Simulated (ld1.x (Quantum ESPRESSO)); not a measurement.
**Logarithmic derivatives: caesium, TM semilocal**

- Element: Cs (Z = 55)
- Generator: ld1.x (Quantum ESPRESSO) 7.5
- Type: norm-conserving Troullier–Martins (semilocal form)
- Functional: Wu–Cohen
- Relativity: scalar-relativistic
- Frozen core: [Kr] 4d10 5s2
- Valence charge: 7
- Reference configuration: 5p6 5d0 6s1 6p0
- Partial waves: 6s (bound): rc 3.85 bohr; 5d (bound, empty): rc 3.75 bohr; 5p (bound): rc 3.20 bohr
- Local potential: the p channel
- Core correction: Bessel-smoothed model core inside 3.20 bohr

The phase is arctan(r·u′/u) with u = r·R(r), unwrapped; energies in Ry, scanned from -3 to 5 Ry. A pole is an energy at which the radial function vanishes at the test radius. The pseudo phase is shifted by a multiple of π to meet the all-electron one at the reference energy, and phase errors are pseudo minus all-electron; the curves can meet again beyond the range given. Levels narrower than the energy grid can be missing from the lists of poles.

```tsv
channel	radius (bohr)	reference energy (Ry)	poles, all-electron	poles, pseudo	unbroken range about the reference energy with phases within 0.05 rad	phase error 1 Ry above the reference energy (rad)
s	4.21	-0.15	-1.96, 0.99, 4.78	0.76, 2.37	-1.9 to 0.6	-0.074
p	4.21	-1.00	-0.95, 1.68	-0.95, 1.45, 4.72	below 0.1	-0.033
d	4.21	-0.03	0.40, 2.99	0.40, 2.95	below 4.2	+0.001
```

Phases in the p channel:

| E (Ry) | all-electron | pseudo |
| --- | --- | --- |
| -3.00 | 1.426 | 1.426 |
| -2.76 | 1.419 | 1.419 |
| -2.52 | 1.411 | 1.411 |
| -2.28 | 1.401 | 1.401 |
| -2.04 | 1.388 | 1.388 |
| -1.80 | 1.371 | 1.371 |
| -1.56 | 1.347 | 1.346 |
| -1.32 | 1.297 | 1.297 |
| -1.08 | 0.898 | 0.895 |
| -0.84 | -1.710 | -1.711 |
| -0.60 | -1.805 | -1.808 |
| -0.36 | -1.880 | -1.886 |
| -0.12 | -1.991 | -2.008 |
| 0.12 | -2.226 | -2.291 |
| 0.36 | -2.940 | -3.215 |
| 0.60 | -4.013 | -4.185 |
| 0.84 | -4.405 | -4.484 |
| 1.08 | -4.556 | -4.610 |
| 1.32 | -4.637 | -4.683 |
| 1.56 | -4.691 | -4.736 |
| 1.80 | -4.733 | -4.784 |
| 2.04 | -4.770 | -4.836 |
| 2.28 | -4.809 | -4.907 |
| 2.52 | -4.855 | -5.036 |
| 2.76 | -4.920 | -5.404 |
| 3.00 | -5.036 | -6.760 |
| 3.24 | -5.329 | -7.456 |
| 3.48 | -6.399 | -7.640 |
| 3.72 | -7.327 | -7.721 |
| 3.96 | -7.576 | -7.770 |
| 4.20 | -7.678 | -7.803 |
| 4.44 | -7.735 | -7.829 |
| 4.68 | -7.772 | -7.851 |
| 4.92 | -7.799 | -7.871 |

Time and hardware: the run behind this took 1.7 s of wall time on one thread (processor not recorded).
